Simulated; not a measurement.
Reactions of `[CH3][Al]([OH])[Se][GaH2]`.

Gas-phase electronic energies from the program, PBE0-D4/def2-TZVP geometries. CCSD(T)/CBS adds triple-zeta CCSD(T) − MP2 to the extrapolated MP2 energy (def2 sets, frozen cores). This one scheme is used for every species. DFT in def2-TZVPP. B3LYP here is the variant with VWN-RPA as its local correlation; programs differ in this. For Ga, Se outer-core shells are correlated without core-valence functions, which leaves a few kJ/mol of doubt a bond. Scalar relativity is left out up to krypton. Each species was taken in one conformer, which may not be the lowest. Close contacts that the SMILES don't draw, and that count in the energies: Ga···O 2.10 Å in `[CH3][Al]([OH])[Se][GaH2]`; Ga···S 2.53 Å in `S[PH][GaH2]`.

```csv
reaction,B3LYP-D4 (eV),r2SCAN-D4 (eV),B2PLYP (eV),PBE-D4 (eV),CCSD(T)/CBS(def2) (eV)
`[CH3][Al]([OH])[Se][GaH2]` + `C[SeH]` → `C[Se][GaH2]` + `[CH3][Al]([OH])[SeH]`,0.31,0.40,0.34,0.32,0.40
`[CH3][Al]([OH])[Se][GaH2]` + H₂O → `[CH3][Al]([OH])[OH]` + `[GaH2][SeH]`,0.09,0.21,0.07,0.21,0.26
`[CH3][Al]([OH])[Se][GaH2]` + `PS` → `S[PH][GaH2]` + `[CH3][Al]([OH])[SeH]`,0.91,0.91,0.94,0.79,0.93
`[CH3][Al]([OH])[Se][GaH2]` + `O[SiH3]` → `[CH3][Al]([OH])[O][SiH3]` + `[GaH2][SeH]`,-0.20,-0.05,-0.19,-0.02,-0.04
`[CH3][Al]([OH])[Se][GaH2]` + CH₃OH → `C[O][Al]([CH3])[OH]` + `[GaH2][SeH]`,0.10,0.24,0.12,0.24,0.27
`[CH3][Al]([OH])[Se][GaH2]` + H₂ → `[CH3][Al]([OH])[SeH]` + `[GaH3]`,1.33,1.47,1.33,1.39,1.47
```

Largest T1 diagnostic: 0.014, for `S[PH][GaH2]`.

Wall-clock times of runs on species here (2 to 12 atoms): PBE-D4/def2-TZVPP single point (15 runs), 0.1 to 9 s each on 2 to 4 threads, plus one NVIDIA H100 GPU for one of the runs; PBE0-D4/def2-TZVP vibrational analysis (15 runs), 0.15 s to 3.2 min each on 2 to 4 threads, plus one NVIDIA H100 GPU for one of the runs. They ran on various AMD EPYC, Arm Neoverse and Intel Xeon processors (where recorded). Some hosts and some GPUs were shared, and the program was a development build.
